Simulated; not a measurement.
Species: Os4+. Configuration: [Kr] 4d10 4f14 5s2 5p5.75 5d4 5f0.25 (fractional occupations, a model configuration). Method: Dirac Kohn-Sham, PBE, spin-unpolarised, spherical densities, finite nucleus; open shells fill j = l - 1/2 first; Fermi nuclear charge, rms radius 5.4126 fm; computed with a radial shooting solver on a logarithmic mesh with Libxc functionals.

Normalised radial functions P(r) = r R(r) (large component), r in bohr:

r,4f7/2
0.001941,0.0000
0.00263,0.0000
0.003565,0.0000
0.00487,0.0000
0.0066,0.0000
0.009017,0.0001
0.01222,0.0002
0.0167,0.0006
0.02263,0.0018
0.03091,0.0055
0.04189,0.0153
0.05678,0.0400
0.07757,0.0996
0.1051,0.2206
0.1436,0.4432
0.1946,0.7600
0.2659,1.1148
0.3604,1.3411
0.4923,1.3114
0.6672,1.0394
0.9043,0.6653
1.235,0.3281
1.674,0.1222
2.287,0.0297
3.1,0.0044
4.235,0.0003
5.739,0.0000
7.841,0.0000
10.63,0.0000

4f7/2: eigenvalue -98.359 eV, 0 radial nodes, <r> = 0.559 bohr, 90 % of the charge inside 0.912 bohr.

Timing: the calculation behind this took 0.17 s (wall time) on one thread (processor not recorded).
